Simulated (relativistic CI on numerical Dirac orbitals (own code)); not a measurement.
# Energy levels of Ac III

Calculated at this level of theory: Dirac-Coulomb-Breit CI, KLI orbitals optimised for each configuration, model QED (radiative potential, 1s self-energy scaled to tabulated hydrogen-like ionisation energies), valence Slater integrals scaled by 0.85, P86 correlation estimate, and configurations built on the next ion tied to the tabulated ionisation energy (semi-empirical) (own radial code, finite nucleus).

Configurations in the expansion (outside the closed core [Rn]): 7s, 6d, 7p, 7d, 8s, 6f, 7f, 5f, 8p, 9s, 8d, 9p, 5g, 9d. Levels of other configurations are missing.

The lowest level is 7s 2S_1/2, with 100 % of that term; Hund's rules for 7s give 2S with J = 1/2, in agreement.

```tsv
No.	Configuration	Term	J	E (eV)	%	Next component (%)	jj configuration (%)
1	7s	2S	1/2	0.0000	100		7s (100)
2	6d	2D	3/2	0.3741	100		6d3/2 (100)
3	6d	2D	5/2	0.6672	100		6d5/2 (100)
4	5f	2F°	5/2	3.6239	98	1 6f 2F°	5f5/2 (98)
5	5f	2F°	7/2	3.8712	98	1 6f 2F°	5f7/2 (98)
6	7p	2P°	1/2	3.9540	100		7p1/2 (100)
7	7p	2P°	3/2	4.8719	100		7p3/2 (100)
8	8s	2S	1/2	8.6230	100		8s (100)
9	7d	2D	3/2	9.0464	100		7d3/2 (100)
10	7d	2D	5/2	9.1660	100		7d5/2 (100)
11	8p	2P°	1/2	10.0349	100		8p1/2 (100)
12	6f	2F°	5/2	10.3662	99	1 5f 2F°	6f5/2 (99)
13	8p	2P°	3/2	10.4026	100		8p3/2 (100)
14	6f	2F°	7/2	10.4086	99	1 5f 2F°	6f7/2 (99)
15	9s	2S	1/2	12.0071	100		9s (100)
16	8d	2D	3/2	12.2760	100		8d3/2 (100)
17	8d	2D	5/2	12.3358	100		8d5/2 (100)
18	5g	2G	9/2	12.5347	100		5g9/2 (100)
19	5g	2G	7/2	12.5354	100		5g7/2 (100)
20	9p	2P°	1/2	12.7197	100		9p1/2 (100)
21	9p	2P°	3/2	12.9090	100		9p3/2 (100)
22	7f	2F°	5/2	12.9233	100		7f5/2 (100)
23	7f	2F°	7/2	12.9422	99		7f7/2 (99)
24	9d	2D	3/2	13.9470	100		9d3/2 (100)
25	9d	2D	5/2	13.9808	100		9d5/2 (100)
```

Energies count from the lowest computed level; ° marks odd parity. Filled j subshells are mostly left out of the jj labels.

The mean weight of the leading LS term, summed over parents, in these 25 levels is 100 %, and that of the leading jj configuration (from the same eigenvectors) 100 %.

Configurations that consist of the next ion and one excited electron were tied to the tabulated ionisation energy; Rydberg ones are usually within 1,000 to 3,000 cm⁻¹ and the lowest ones within about 6,000 (9,000 in d shells), while levels on excited terms of the next ion carry the error of that term, and the other configurations can be misplaced by 10,000 cm⁻¹ or more. Rates follow the energies as ν³ (E1, M1) or ν⁵ (E2), so rates, branching and lifetimes can be off by large factors. The fine structure of a lone outer electron comes out too small, for d and f at times inverted, and misplaced configurations move strength between like terms. 6 of the 6 excited levels that our extract of the measured tables holds in this range could be paired (the sources list more); they are missed by 2995 cm⁻¹ on average and 5774 at most, and levels without a partner can miss by more.

Run time: the run behind this took 7 s (wall time) on one thread (processor not recorded).
